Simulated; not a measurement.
Values are calculated unless marked as measured or tabulated.
All-electron atom: Fm3+ in [Rn] 5f11 (the NIST ground configuration).

Level of theory: Dirac Kohn-Sham, PBEsol, spin-unpolarised, spherical densities, finite nucleus; open shells fill j = l - 1/2 first; Fermi nuclear charge, rms radius 5.85 fm (estimated from 0.836 A^(1/3) + 0.57 fm) (a radial shooting solver on a logarithmic mesh with Libxc functionals).

Energy parts (hartree):
part                       energy
total                 -34871.7493
kinetic                44875.6534
electron-nucleus      -91946.0731
Hartree                12750.4209
exchange-correlation    -551.7505

Orbitals (lengths in bohr, moments of r in powers of bohr):
orbital  occ.  eigenvalue (hartree)   <1/r>       <r^4>
1s1/2       2             -5223.059   143.4   1.243e-07
2s1/2       2             -1008.723   37.01  0.00001610
2p1/2       2             -977.1930   37.09   8.910e-06
2p3/2       4             -762.4592   25.12  0.00001968
3s1/2       2             -261.9972   13.32   0.0005717
3p1/2       2             -247.2113   13.25   0.0004752
3p3/2       4             -196.6668   10.07   0.0008440
3d3/2       4             -173.3245   9.976   0.0005222
3d5/2       6             -163.6088   9.396   0.0006115
4s1/2       2             -70.61864   5.716     0.01114
4p1/2       2             -63.71024   5.614     0.01106
4p3/2       4             -49.98576   4.523     0.01840
4d3/2       4             -39.05587   4.351     0.01838
4d5/2       6             -36.61871   4.146     0.02101
4f5/2       6             -22.21095   3.908     0.01954
4f7/2       8             -21.53395   3.831     0.02082
5s1/2       2             -17.05205   2.598      0.1812
5p1/2       2             -14.18854   2.488      0.2086
5p3/2       4             -10.62445   2.069      0.3520
5d3/2       4              -6.42577   1.850      0.5406
5d5/2       6              -5.89777   1.767      0.6299
5f5/2       6              -1.30745   1.266       3.555
5f7/2       5              -1.23097   1.229       4.086
6s1/2       2              -3.26066   1.087       4.258
6p1/2       2              -2.39370  0.9711       6.591
6p3/2       4              -1.81684  0.7959       12.82

The highest occupied level is 5f7/2 at -33.496 eV. The density falls to 0.001 e/bohr^3 at r = 3.32 bohr.

Time and hardware: the calculation behind this needed 0.26 s on one thread (processor not recorded).
